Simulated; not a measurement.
The iridium ion Ir39+, 38 electrons, occupied as [Ar] 3d10 4s2 4p5 4d2 5s1 (not the ground configuration). All-electron calculation, Dirac Kohn-Sham, revPBE, spin-unpolarised, spherical densities, point nucleus; open shells are shared between the two j in proportion to 2j + 1. Program: a radial shooting solver on a logarithmic mesh with Libxc functionals.

Normalised radial functions P(r) = r R(r) (large component), r in bohr:

| r | 4p3/2 | 5p1/2 |
|---|---|---|
| 0.001598 | 0.0090 | 0.0245 |
| 0.001831 | 0.0116 | 0.0285 |
| 0.002081 | 0.0147 | 0.0329 |
| 0.002365 | 0.0186 | 0.0381 |
| 0.002688 | 0.0234 | 0.0442 |
| 0.003055 | 0.0295 | 0.0514 |
| 0.003472 | 0.0371 | 0.0600 |
| 0.003946 | 0.0466 | 0.0700 |
| 0.004485 | 0.0583 | 0.0818 |
| 0.005097 | 0.0728 | 0.0958 |
| 0.005793 | 0.0905 | 0.1121 |
| 0.006584 | 0.1122 | 0.1311 |
| 0.007483 | 0.1384 | 0.1532 |
| 0.008505 | 0.1698 | 0.1787 |
| 0.009666 | 0.2072 | 0.2078 |
| 0.01099 | 0.2512 | 0.2406 |
| 0.01249 | 0.3021 | 0.2770 |
| 0.01431 | 0.3641 | 0.3193 |
| 0.01626 | 0.4293 | 0.3615 |
| 0.01848 | 0.5002 | 0.4048 |
| 0.021 | 0.5746 | 0.4470 |
| 0.02387 | 0.6490 | 0.4849 |
| 0.02713 | 0.7185 | 0.5148 |
| 0.03083 | 0.7763 | 0.5314 |
| 0.03505 | 0.8138 | 0.5290 |
| 0.03983 | 0.8207 | 0.5012 |
| 0.04527 | 0.7860 | 0.4417 |
| 0.05145 | 0.6989 | 0.3458 |
| 0.05848 | 0.5514 | 0.2115 |
| 0.06646 | 0.3401 | 0.0415 |
| 0.07554 | 0.0702 | -0.1546 |
| 0.08585 | -0.2423 | -0.3594 |
| 0.09758 | -0.5682 | -0.5471 |
| 0.1118 | -0.8821 | -0.6909 |
| 0.1271 | -1.0929 | -0.7372 |
| 0.1444 | -1.1678 | -0.6667 |
| 0.1641 | -1.0644 | -0.4654 |
| 0.1865 | -0.7650 | -0.1453 |
| 0.212 | -0.2880 | 0.2483 |
| 0.241 | 0.3069 | 0.6369 |
| 0.2739 | 0.9244 | 0.9206 |
| 0.3113 | 1.4527 | 1.0022 |
| 0.3538 | 1.7915 | 0.8196 |
| 0.4021 | 1.8822 | 0.3781 |
| 0.457 | 1.7293 | -0.2341 |
| 0.5194 | 1.3999 | -0.8618 |
| 0.5903 | 0.9974 | -1.3346 |
| 0.6709 | 0.6212 | -1.5328 |
| 0.7625 | 0.3344 | -1.4363 |
| 0.8736 | 0.1452 | -1.1051 |
| 0.9929 | 0.0551 | -0.7233 |
| 1.128 | 0.0171 | -0.3954 |
| 1.283 | 0.0042 | -0.1778 |
| 1.458 | 0.0008 | -0.0645 |
| 1.657 | 0.0001 | -0.0185 |
| 1.883 | 0.0000 | -0.0041 |
| 2.14 | 0.0000 | -0.0007 |

4p3/2: eigenvalue -1958.1 eV, 2 radial nodes at r = 0.0778, 0.226 bohr, <r> = 0.401 bohr, 90 % of the charge inside 0.573 bohr. 5p1/2 (empty): eigenvalue -1179.2 eV, 3 radial nodes at r = 0.0684, 0.196, 0.436 bohr, <r> = 0.666 bohr, 90 % of the charge inside 0.929 bohr.

The calculation behind this took 0.13 s of wall time on one thread (processor not recorded).
